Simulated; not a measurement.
C2H8SiSn can be A, `[SiH3][SnH]1[CH2][CH2]1`, or B, `C1[CH2][SnH2][SiH2]1`.

Program: an electronic-structure code. Geometries: PBE0-D4/def2-TZVP. ΔE: electronic, gas phase. CBS: MP2 limit from def2 TZ/QZ plus the TZ coupled-cluster correction, frozen cores. DFT in def2-TZVPP. B3LYP here is the variant with VWN-RPA as its local correlation; programs differ in this. Elements past krypton have def2 core potentials. For Sn outer-core shells are correlated without core-valence functions, which leaves a few kJ/mol of doubt a bond.

A:

Z-matrix (Å, degrees):
```
Si
Sn 1 2.632
H 1 1.491 2 117.8
H 1 1.492 2 107.8 3 121.1
H 1 1.494 2 109.9 3 -122.7
C 2 2.469 1 99.8 3 65.5
C 2 2.653 1 72.7 3 51.0
H 2 1.763 1 95.3 3 -28.0
H 6 1.084 2 97.1 1 -148.3
H 6 1.083 2 103.1 1 92.2
H 7 1.082 2 100.7 1 -89.0
H 7 1.084 2 108.0 1 34.3
```

B:

Z-matrix (Å, degrees):
```
C
Si 1 1.904
C 1 1.544 2 103.8
H 1 1.096 2 106.9 3 116.1
H 1 1.094 2 115.8 3 -125.2
Sn 2 2.554 1 78.7 3 -24.0
H 2 1.489 1 116.6 3 -149.0
H 2 1.491 1 112.2 3 85.6
H 3 1.092 1 111.3 2 -84.5
H 3 1.091 1 114.1 2 152.9
H 6 1.710 2 124.5 1 127.4
H 6 1.710 2 118.5 1 -88.9
```

Problem. Which isomer does CCSD(T)/CBS put lower? Give the gap. (An estimate is asked.)

Solution. The calculation gave: B, by 7.5 kcal/mol.

Problem. Give E(B) − E(A) in kcal/mol with B2PLYP, r2SCAN-D4, CCSD/def2-TZVPP, CCSD(T)/def2-TZVPP, PBE-D4, B3LYP, ωB97M-V. (An estimate is asked.)

Solution. Computed: B2PLYP -4.5, r2SCAN-D4 -5.6, CCSD/def2-TZVPP -9.4, CCSD(T)/def2-TZVPP -8.6, PBE-D4 -4.2, B3LYP -1.9, ωB97M-V -8.4. None reverses the order clearly.

Largest T1 diagnostic: 0.016.

From PBE to PBE0 (25 % exact exchange), in def2-TZVPP and without D4, E(B) − E(A) moves by −4.3 kcal/mol. In def2-TZVPP, CCSD(T) changes the Hartree–Fock value by −1.9 kcal/mol (the triples alone add +0.8 kcal/mol) and MP2 changes it by −2.1 kcal/mol.

Wall times of runs on species here (12 atoms): PBE-D4/def2-TZVPP single point (2 runs), 3 s each; PBE0-D4/def2-TZVPP single point (2 runs), 3.4 to 3.5 s each; B97M-V/def2-TZVPP single point, 8 s; wB97M-V/def2-TZVPP single point (2 runs), 9.5 to 14 s each; PBE0-D4/def2-TZVP vibrational analysis, 2.7 min; CCSD(T)/def2-TZVPP single point (2 runs), 2.7 to 4.1 min each. They ran on 4 threads of AMD EPYC 7R13 or Arm Neoverse V1. The hosts were shared, and the program was a development build.
